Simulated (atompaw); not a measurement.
**Scattering properties, PAW (atompaw) potential for nickel (Ni)**

atompaw 4.2.0.5 input, output lines left out:

```
Ni 28
LDA-PW scalarrelativistic loggrid 1500 logderivrange -3 5 201
4 4 3 0 0 0
4 1 0
3 2 8
0 0 0
c
c
c
v
c
c
v
v
2
3.00 2.15 1.95 1.50
y
0.35
n
y
4.1
n
y
3.5
n
custom polynom2 7 10 vanderbiltortho gaussian
3 1 vpsmatchnc
3.00
2.10
3.00
3.00
1.15
1.15
```

The phase is arctan(r·u′/u) with u = r·R(r), unwrapped; energies in Ry, scanned from -3 to 5 Ry. A pole is an energy at which the radial function vanishes at the test radius. The pseudo phase is shifted by a multiple of π to meet the all-electron one at the reference energy, and phase errors are pseudo minus all-electron; the curves can meet again beyond the range given. Levels narrower than the energy grid can be missing from the lists of poles.

Question: For each channel, where are the poles, and over which energies does the pseudopotential scatter like the atom?

Answer:

```json
{"channel": "s", "radius (bohr)": "3.02", "reference energy (Ry)": "-0.43", "poles, all-electron": "0.40", "poles, pseudo": "-2.04, 0.40, 4.70", "unbroken range about the reference energy with phases within 0.05 rad": "-1.7 to 1.9", "phase error 1 Ry above the reference energy (rad)": "+0.000"}
{"channel": "p", "radius (bohr)": "3.02", "reference energy (Ry)": "-0.10", "poles, all-electron": "1.24", "poles, pseudo": "1.15, 4.40", "unbroken range about the reference energy with phases within 0.05 rad": "below 2.4", "phase error 1 Ry above the reference energy (rad)": "-0.017"}
{"channel": "d", "radius (bohr)": "3.02", "reference energy (Ry)": "-0.67", "poles, all-electron": "-0.63, 2.78", "poles, pseudo": "-0.63, 2.78", "unbroken range about the reference energy with phases within 0.05 rad": "the whole range", "phase error 1 Ry above the reference energy (rad)": "+0.000"}
```

Note: ghost state, extra bound levels that the all-electron valence spectrum of the same l lacks: s at -28.3 eV. A true bound ghost makes a file unfit for plane-wave use.

Phases in the d channel:

```json
{"E (Ry)": "-3.00", "all-electron": "1.385", "pseudo": "1.385"}
{"E (Ry)": "-2.52", "all-electron": "1.369", "pseudo": "1.369"}
{"E (Ry)": "-2.04", "all-electron": "1.347", "pseudo": "1.347"}
{"E (Ry)": "-1.56", "all-electron": "1.316", "pseudo": "1.316"}
{"E (Ry)": "-1.08", "all-electron": "1.254", "pseudo": "1.254"}
{"E (Ry)": "-0.60", "all-electron": "-1.675", "pseudo": "-1.675"}
{"E (Ry)": "-0.12", "all-electron": "-1.931", "pseudo": "-1.931"}
{"E (Ry)": "0.36", "all-electron": "-2.132", "pseudo": "-2.132"}
{"E (Ry)": "0.84", "all-electron": "-2.751", "pseudo": "-2.749"}
{"E (Ry)": "1.32", "all-electron": "-4.022", "pseudo": "-4.021"}
{"E (Ry)": "1.80", "all-electron": "-4.465", "pseudo": "-4.465"}
{"E (Ry)": "2.28", "all-electron": "-4.622", "pseudo": "-4.622"}
{"E (Ry)": "2.76", "all-electron": "-4.710", "pseudo": "-4.710"}
{"E (Ry)": "3.24", "all-electron": "-4.777", "pseudo": "-4.777"}
{"E (Ry)": "3.72", "all-electron": "-4.846", "pseudo": "-4.846"}
{"E (Ry)": "4.20", "all-electron": "-4.946", "pseudo": "-4.945"}
{"E (Ry)": "4.68", "all-electron": "-5.164", "pseudo": "-5.162"}
```

Time and hardware: the atompaw run behind this took 7 s (wall time) on one thread (processor not recorded).
